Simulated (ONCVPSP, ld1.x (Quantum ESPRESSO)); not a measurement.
**Pseudopotentials across the periodic table**

Generated with ld1.x 7.5 (TM, RRKJ, ultrasoft, PAW), atompaw 4.2 or ONCVPSP 4.0.1. The cutoff is in Ry: for ld1.x and atompaw files where the sum of valence levels is converged to 10 mRy in a Bessel basis, for ONCV files where the hardest occupied wave has 1 mHa per electron of residual kinetic energy. The error is the largest all-electron minus pseudo excitation energy over each file’s own four to seven test configurations (ionisations up to +4, promotions, holes and added fractions of an electron), all of which were solved. The labels leave out finer settings (local radius, basis sizes, second energies), which also bear on the numbers. Spin-polarised tests are not counted. The rows are a selection from randomly drawn settings: files with unsolved tests, undetermined cutoffs or missed reference levels are left out.

A true bound ghost makes a file unfit for plane-wave use even where its test errors are small: the radial tests pick states by their node count and pass the ghost by.

| element | potential | cutoff (Ry) | largest error (meV) | bound ghosts |
| --- | --- | --- | --- | --- |
| O | ONCV, PBE, scalar-relativistic, rc 0.65/1.95/1.55 (spd), local s, core correction no, reference 2s2 2p2.5, qcut 12.1/7.2/5.3, projectors 0/1/2 | 89 | +180 | none |
| Zn | ONCV, PBE, scalar-relativistic, rc 1.25/0.95/1.00 (spd), local smoothed, core correction yes, reference 3s2 3p6 3d10 4s1, qcut 7.8/16.6/13.8, projectors 2/2/1 | 163 | -22 | none |
| Br | ONCV, PBE, fully relativistic, rc 0.80/1.05/0.85 (spd), local smoothed, core correction yes, reference 3s2 3p6 3d10 4s2 4p5, qcut 18.6/14.4/20, projectors 3/2/2 | 310 | -7.0 | none |
| Tc | ONCV, PBEsol, scalar-relativistic, rc 2.00/1.35/1.40/2.00 (spdf), local smoothed, core correction yes, reference 4s2 4p6 4d5 5s2, qcut 5.8/5.4/7.3/5.5, projectors 2/2/2/2 | 112 | -11 | none |
| Rh | ONCV, LDA (Perdew-Wang 92), scalar-relativistic, rc 1.80/1.25/1.30 (spd), local smoothed, core correction yes, reference 4s2 4p6 4d8 5s1, qcut 8.6/6/6.8, projectors 2/3/2 | 148 | -12 | none |
| Os | ONCV, PBE, fully relativistic, rc 1.65/1.30/1.60 (spd), local smoothed, core correction yes, reference 5s2 5p6 5d6 6s1.75, qcut 6.9/6.5/6.2, projectors 2/2/2 | 148 | -386 | none |
| Tl | TM, PBE, scalar-relativistic, rc 2.20/2.70 (sp), local smoothed, core correction yes, reference 6s2 6p0 | 21 | -226 | s, d |

**Question.** Fill in the row for Fr: ONCV, PBEsol, scalar-relativistic, rc 2.85/3.00/3.00 (spd), local smoothed, core correction yes, reference 6s2 6p6 7s1, qcut 5.4/3.9/3.2, projectors 2/1/1.

**Answer.** cutoff 16 Ry, largest error -57 meV, bound ghosts: none.

**Question.** Fill in the row for Sr: ONCV, PBE, scalar-relativistic, rc 2.35/2.25/1.80 (spd), local smoothed, core correction no, reference 4s2 4p6 5s0.5, qcut 4.4/6.9/4.9, projectors 2/2/2.

**Answer.** cutoff 17 Ry, largest error -0.7 meV, bound ghosts: none.

**Question.** Fill in the row for Pd: ONCV, PBE, scalar-relativistic, rc 1.55/1.40/1.35 (spd), local smoothed, core correction yes, reference 4s2 4p6 4d9, qcut 7.8/12.2/7.6, projectors 2/2/3.

**Answer.** cutoff 86 Ry, largest error -51 meV, bound ghosts: none.

Cost: 10 timed runs behind this took 2.1 to 9.7 s of wall time each (median 5.9 s), on one thread (processor not recorded).
